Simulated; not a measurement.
One change: `F/C=C(/Cl)Br` becomes `C=C(Cl)Br`.

PBE0-D4/def2-TZVP geometries, multiplicity 1.

Scalar relativity is left out up to krypton.

```tsv
property	`F/C=C(/Cl)Br`
size of the dipole moment (ωB97M-V/def2-TZVPP) / D	1.08
size of the dipole moment (B3LYP/def2-TZVPP) / D	1.05
HOMO energy (PBE/def2-TZVPP) / eV	-6.13
HOMO–LUMO gap (ωB97M-V/def2-TZVPP) / eV	11.19
LUMO energy (PBE/def2-TZVPP) / eV	-1.52
HOMO energy (PBE0/def2-TZVPP) / eV	-7.36
```

Problem. Give the same properties after the change, and the shifts. (Estimate.)

Solution. Computed: 
```
                                          property  `C=C(Cl)Br`  shift
size of the dipole moment (ωB97M-V/def2-TZVPP) / D         1.27   0.19
  size of the dipole moment (B3LYP/def2-TZVPP) / D         1.22   0.17
                 HOMO energy (PBE/def2-TZVPP) / eV        -6.36  -0.23
           HOMO–LUMO gap (ωB97M-V/def2-TZVPP) / eV        11.15  -0.04
                 LUMO energy (PBE/def2-TZVPP) / eV        -1.61  -0.09
                HOMO energy (PBE0/def2-TZVPP) / eV        -7.52  -0.16
```

Dipoles are sizes alone; their direction can turn.

B3LYP here is the variant with VWN-RPA as its local correlation; programs differ in this.

Spin–orbit coupling is left out; it splits and shifts lone-pair levels of the heavy atoms by tenths of an eV.

Positive LUMOs are unbound, so they and the gaps depend on the basis.

Wall times of runs on species here (6 atoms): PBE0-D4/def2-TZVPP single point (2 runs), 1.3 to 1.8 s each; B97M-V/def2-TZVPP single point (2 runs), 2.8 to 4 s each; PBE0-D4/def2-TZVP relaxation (2 runs), 12 to 13 s each; PBE0-D4/def2-TZVP vibrational analysis (2 runs), 30 to 54 s each. They ran on 2 to 4 threads of Intel Xeon 6975P-C (where recorded). Some hosts were shared, and the program was a development build.
